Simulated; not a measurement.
ClLi, charge -1, doublet, geometry from GFN2-xTB (such geometries of metal compounds can be far from the true shape) (a state made from the parent by changing its charge; the spin is typed, not shown lowest) (a gas-phase anion, which may not be bound at this level). Base run: HF/6-31G* in the program.

Input for the program:
Input:
```yaml
crystal:
  periodic: [false, false, false]
  atoms:
    - {symbol: Li, position_ang: [-0.00000000, -0.00000000, -2.03637724]}
    - {symbol: Cl, position_ang: [0.00000000, 0.00000000, 0.35936069]}
basis:
  gaussian:
    orbitals: 6-31G*
hamiltonian:
  xc: hf
total_charge: -1
magnetization: {spin_polarized: true, initial_magnetization: 1}
```

The base run was repeated with changes; each row names its change, and settings that it needs were set with it.

| change | ΔE vs base (eV) | <S^2> |
|---|---|---|
| base | 0.00 | 0.750 |
| charge = 0; multiplicity = 1 | 0.57 | 0.000 |
| charge = 0; multiplicity = 3; reference = restricted open-shell | 4.18 | 2.000 |
| charge = 1; multiplicity = 2; reference = restricted open-shell | 8.83 | 0.750 |
| charge = -1; multiplicity = 4; reference = restricted open-shell | 5.17 | 3.750 |
| charge = -1; multiplicity = 6 | 14.12 | 8.757 |
| reference = restricted open-shell | 0.00 | 0.750 |
| charge = 1; multiplicity = 2 | 8.72 | 0.756 |
| charge = 0; multiplicity = 3 | 4.08 | 2.005 |
| charge = -1; multiplicity = 4 | 5.07 | 3.755 |
| charge = -2; multiplicity = 1 | 5.21 | 0.000 |

All states are at the same geometry, so the differences are vertical. Another spin state of an ion may lie lower. Anions depend strongly on diffuse functions, and one that lies above the neutral species isn't bound at this level. A row whose <S^2> is well above S(S+1) is a mixture of spin states.
